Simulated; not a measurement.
Reactions of CH6Cl2Si2 (`Cl[SiH2]C[SiH2]Cl`).

Isolated molecules relaxed with PBE0-D4/def2-TZVP; ΔE leaves out vibrations. CCSD(T)/CBS adds triple-zeta CCSD(T) − MP2 to the extrapolated MP2 energy (def2 sets, frozen cores). This one scheme is used for every species. DFT in def2-TZVPP. def2 core potentials past Kr. For Mo outer-core shells are correlated without core-valence functions, which leaves a few kJ/mol of doubt a bond. One conformer a species, not always the lowest. Close contacts that the SMILES don't draw, and that count in the energies: Cl···B 2.09 Å in `BC(C)(C)Cl`.

```
                                                                                           reaction  CCSD(T)/CBS(def2) (eV)
                            `Cl[SiH2]C[SiH2]Cl` + `N[SiH](O)O` → `O[SiH](O)N[SiH2]Cl` + `C[SiH2]Cl`                   -0.67
                                `Cl[SiH2]C[SiH2]Cl` + `C[SiH2]N` → `C[SiH2]N[SiH2]Cl` + `C[SiH2]Cl`                       ?
                `Cl[SiH2]C[SiH2]Cl` + `[NH2][AlH][SiH2]O` → `N[SiH2]C[SiH2]Cl` + `O[SiH2][AlH][Cl]`                       ?
                            `Cl[SiH2]C[SiH2]Cl` + `B[SiH]1CO1` → `Cl[SiH2][SiH]1CO1` + `BC[SiH2]Cl`                   -0.21
                          `Cl[SiH2]C[SiH2]Cl` + `C=CN[SiH3]` → `C=CN([SiH3])[SiH2]Cl` + `C[SiH2]Cl`                   -0.50
                                  `Cl[SiH2]C[SiH2]Cl` + `BOC(C)C` → `CC(C)O[SiH2]Cl` + `BC[SiH2]Cl`                    0.38
                                              `Cl[SiH2]C[SiH2]Cl` + H₂O → `OC[SiH2]Cl` + `[SiH3]Cl`                    1.35
                            `Cl[SiH2]C[SiH2]Cl` + `C[SiH](O)S` → `C[SiH](S)[SiH2]Cl` + `OC[SiH2]Cl`                    2.38
                              `Cl[SiH2]C[SiH2]Cl` + `BC(C)(C)F` → `F[SiH2]C[SiH2]Cl` + `BC(C)(C)Cl`                   -0.84
`Cl[SiH2]C[SiH2]Cl` + `[NH2][Mo](=[S])(=[S])[Cl]` → `N[SiH2]C[SiH2]Cl` + `[S]=[Mo](=[S])([Cl])[Cl]`                       ?
```

(1) Fill in the missing values. (Best estimate.)

Largest T1 diagnostic: 0.024, for `[NH2][Mo](=[S])(=[S])[Cl]`.

## Answers

(1) Computed: `Cl[SiH2]C[SiH2]Cl` + `C[SiH2]N` → `C[SiH2]N[SiH2]Cl` + `C[SiH2]Cl`: -0.71 eV; `Cl[SiH2]C[SiH2]Cl` + `[NH2][AlH][SiH2]O` → `N[SiH2]C[SiH2]Cl` + `O[SiH2][AlH][Cl]`: -0.24 eV; `Cl[SiH2]C[SiH2]Cl` + `[NH2][Mo](=[S])(=[S])[Cl]` → `N[SiH2]C[SiH2]Cl` + `[S]=[Mo](=[S])([Cl])[Cl]`: +0.05 eV.

Wall times of runs on species here (3 to 15 atoms): PBE0-D4/def2-TZVPP single point (26 runs), 0.2 to 13 s each on 2 to 4 threads, plus one NVIDIA H100 GPU for 3 of the runs; PBE0-D4/def2-TZVP relaxation (26 runs), 0.8 s to 2.9 min each on 2 to 4 threads, plus one NVIDIA H100 GPU for 5 of the runs; CCSD(T)/def2-TZVPP single point (26 runs), 0.3 s to 5.6 min each on 2 to 4 threads, plus one NVIDIA H100 GPU for 6 of the runs; PBE0-D4/def2-TZVP vibrational analysis (19 runs), 0.8 s to 4.1 min each on 2 to 4 threads, plus one NVIDIA H100 GPU for 2 of the runs. They ran on various AMD EPYC and Arm Neoverse processors (where recorded). Some hosts and some GPUs were shared with other jobs. The program was a development build.
